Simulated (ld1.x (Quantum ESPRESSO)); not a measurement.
## Plane-wave convergence, TM potential for polonium (Po)

- Element: Po (Z = 84)
- Generator: ld1.x (Quantum ESPRESSO) 7.5
- Type: norm-conserving Troullier–Martins (Kleinman–Bylander form)
- Functional: LDA (PZ)
- Relativity: fully relativistic
- Frozen core: [Xe] 4f14
- Valence charge: 16
- Reference configuration: 5d10 6s1 6p5
- Partial waves: 6s (bound): rc 1.60 bohr; 6p (bound): rc 2.35 bohr; 5d (bound): rc 1.50 bohr
- Local potential: the d channel
- Core correction: Bessel-smoothed model core, default radius (core density twice the valence density)

Open shells are filled in proportion to 2j + 1 (rel_dist='average').

The pseudo-atom Hamiltonian at the reference potential is diagonalised in spherical Bessel functions j_l(qr) that vanish at 20 bohr, with q² up to the cutoff. All-electron valence levels (Ry): 6s -1.3270, 6p1/2 -0.6158, 6p3/2 -0.4223, 5d3/2 -2.7009, 5d5/2 -2.4450.

Problem. How do the lowest levels (Ry) of each channel move with the cutoff, and are there ghosts?

Solution.

```tsv
cutoff (Ry)	s #1	s #2	s #3	p1/2 #1	p1/2 #2	p3/2 #1	p3/2 #2	p3/2 #3	d3/2 #1	d5/2 #1	f #1	Σ f·Δε (mRy)
8	-1.2675	-0.1674	-0.0137	-0.6029	0.0176	-0.4154	0.0270	0.1209	-0.4554	-0.4554	0.1124	20990.6
12	-2.5301	-1.2286	-0.0560	-0.6098	0.0175	-0.4203	0.0270	0.1209	-0.9823	-0.9823	0.1124	15732.5
18	-5.5907	-1.2867	-0.0563	-0.6152	0.0175	-0.4253	-0.1549	0.0276	-1.6746	-1.6746	0.1124	8745.4
25	-7.0576	-1.3112	-0.0568	-0.6161	-0.0068	-1.7974	-0.4220	0.0272	-2.1004	-2.1004	0.1124	4454.2
35	-7.8192	-1.3228	-0.0570	-1.0089	-0.6157	-2.6362	-0.4223	0.0272	-2.4365	-2.4365	0.1124	1079.3
40	-7.8863	-1.3229	-0.0571	-1.1461	-0.6157	-2.7346	-0.4223	0.0272	-2.5019	-2.5019	0.1124	425.5
50	-7.8967	-1.3244	-0.0573	-1.2726	-0.6158	-2.8222	-0.4223	0.0272	-2.5385	-2.5385	0.1124	57.8
60	-7.8985	-1.3260	-0.0575	-1.2886	-0.6158	-2.8330	-0.4223	0.0272	-2.5434	-2.5434	0.1124	7.6
80	-7.9012	-1.3264	-0.0575	-1.2902	-0.6158	-2.8340	-0.4223	0.0272	-2.5438	-2.5438	0.1124	2.8
100	-7.9013	-1.3268	-0.0575	-1.2910	-0.6158	-2.8347	-0.4223	0.0272	-2.5440	-2.5440	0.1124	0.9
120	-7.9013	-1.3269	-0.0576	-1.2912	-0.6158	-2.8349	-0.4223	0.0272	-2.5440	-2.5440	0.1124	0.2
400	-7.9016	-1.3270	-0.0576	-1.2913	-0.6158	-2.8350	-0.4223	0.0272	-2.5440	-2.5440	0.1124	0.0
```

Result: ghost states, extra bound levels that the all-electron valence spectrum of the same l lacks: s at -107.5 eV, p3/2 at -38.6 eV, d3/2 at -34.6 eV, p1/2 at -17.6 eV (a true bound ghost makes a file unfit for plane-wave use); 10 mRy is reached at 60 Ry and 1 mRy at 100 Ry.

Note: ghost states, extra bound levels that the all-electron valence spectrum of the same l lacks: s at -107.5 eV, p3/2 at -38.6 eV, d3/2 at -34.6 eV, p1/2 at -17.6 eV. A true bound ghost makes a file unfit for plane-wave use. The potential misses its own reference levels by up to 2.1 eV, so it is not fit for use. 1 of 7 tests not solved or not reliable.

The run behind this took 2.7 s on one thread (processor not recorded).
